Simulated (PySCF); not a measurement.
Isomers of C4H10BNO.

All values: B3LYP/def2-SVPD (PySCF) at PBE0-D3(BJ)/def2-SVP geometries, gas phase, one conformer each. Core orbitals are frozen in the response; Δα² is half the sum of the squared differences of the principal polarisabilities.

(1) Rank by vertical ionisation energy (ΔSCF), lowest first.
A. `[CH3:1][B:2]([CH3:3])[NH:4][C:5]([CH3:6])=[O:7]` with B2–N4–C5–C6 180°
B. `[CH2:1]=[CH:2][CH2:3][O:4][BH:5][NH:6][CH3:7]` with C1–C2–C3–O4 -127°, C2–C3–O4–B5 -99°, C3–O4–B5–N6 175°, O4–B5–N6–C7 -1°
C. `[CH3:1][B:2]([CH3:3])[N:4]([CH3:5])[CH:6]=[O:7]` with B2–N4–C6–O7 180°

(2) Rank by dipole moment, lowest first.
A. `[CH3:1][B:2]([CH3:3])[N:4]([CH3:5])[CH:6]=[O:7]` with B2–N4–C6–O7 180°
B. `[CH2:1]=[CH:2][CH2:3][O:4][BH:5][NH:6][CH3:7]` with C1–C2–C3–O4 -127°, C2–C3–O4–B5 -99°, C3–O4–B5–N6 175°, O4–B5–N6–C7 -1°
C. `[CH2:1]=[C:2]([CH3:3])[CH2:4][O:5][BH:6][NH2:7]` with C1–C2–C4–O5 -131°, C2–C4–O5–B6 -173°, C4–O5–B6–N7 0°
D. `[CH3:1][B:2]([CH3:3])[NH:4][C:5]([CH3:6])=[O:7]` with B2–N4–C5–C6 180°

Answers

(1) B (8.84 eV), A (9.55 eV), C (9.86 eV).

(2) B (0.52 D), C (2.27 D), A (2.92 D), D (3.39 D).

All values together:

```json
{"SMILES": "CB(C)N(C)C=O", "μ (D)": "2.92", "HOMO (eV)": "-7.52", "LUMO (eV)": "-1.00", "α (Å³)": "11.24", "Δα (Å³)": "4.73", "ΔSCF removal energy (eV)": "9.86"}
{"SMILES": "C=CCOBNC", "μ (D)": "0.52", "HOMO (eV)": "-6.83", "LUMO (eV)": "-0.22", "α (Å³)": "11.86", "Δα (Å³)": "5.18", "ΔSCF removal energy (eV)": "8.84"}
{"SMILES": "C=C(C)COBN", "μ (D)": "2.27", "HOMO (eV)": "-7.07", "LUMO (eV)": "-0.08", "α (Å³)": "11.64", "Δα (Å³)": "4.44", "ΔSCF removal energy (eV)": "–"}
{"SMILES": "CB(C)NC(C)=O", "μ (D)": "3.39", "HOMO (eV)": "-7.28", "LUMO (eV)": "-0.79", "α (Å³)": "11.31", "Δα (Å³)": "4.53", "ΔSCF removal energy (eV)": "9.55"}
```

Conformers: `[CH3:1][B:2]([CH3:3])[N:4]([CH3:5])[CH:6]=[O:7]` with B2–N4–C6–O7 180°; `[CH2:1]=[CH:2][CH2:3][O:4][BH:5][NH:6][CH3:7]` with C1–C2–C3–O4 -127°, C2–C3–O4–B5 -99°, C3–O4–B5–N6 175°, O4–B5–N6–C7 -1°; `[CH2:1]=[C:2]([CH3:3])[CH2:4][O:5][BH:6][NH2:7]` with C1–C2–C4–O5 -131°, C2–C4–O5–B6 -173°, C4–O5–B6–N7 0°; `[CH3:1][B:2]([CH3:3])[NH:4][C:5]([CH3:6])=[O:7]` with B2–N4–C5–C6 180°.

A dash marks a removal energy that wasn't run or isn't settled.

Cost: 4 timed runs behind this (TDDFT B3LYP/def2-SVPD; inputs of 17 atoms) needed 94 s to 4.6 min of wall time each, on one thread of Arm Neoverse N1 (where recorded). Some hosts were shared with other jobs, which can slow a run.
